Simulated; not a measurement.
Consider the substitution at a C–N bond: `CN1BC1` + `C[SiH](N)N` → `CN[SiH](C)N` + `B1CN1`.

Isolated molecules relaxed with PBE0-D4/def2-TZVP; ΔE leaves out vibrations. CBS: MP2 limit from def2 TZ/QZ plus the TZ coupled-cluster correction, frozen cores. This one scheme is used for every species. DFT in def2-TZVPP. One conformer a species, not always the lowest.

```
             level  ΔE (kJ/mol)
           PBE0-D4         26.8
           ωB97X-V         24.9
SCS-MP2/def2-TZVPP         28.6
     HF/def2-QZVPP         27.6
```

What does CCSD(T)/CBS give? (An estimate is asked.)

The program gave: +27.2 kJ/mol. The listed levels differ from it by -0.4, -2.3, 1.4, 0.4 kJ/mol.

Largest T1 diagnostic among the species: 0.013.

CCSD(T)/CBS has its own doubt, a few kJ/mol and more with outer-core shells, so smaller differences from it don't rank the levels.

Wall time of a run on species here: CCSD(T)/def2-QZVPP single point, 8.6 min. It ran on 2 threads of Intel Xeon Platinum 8581C. Shared host; development build.
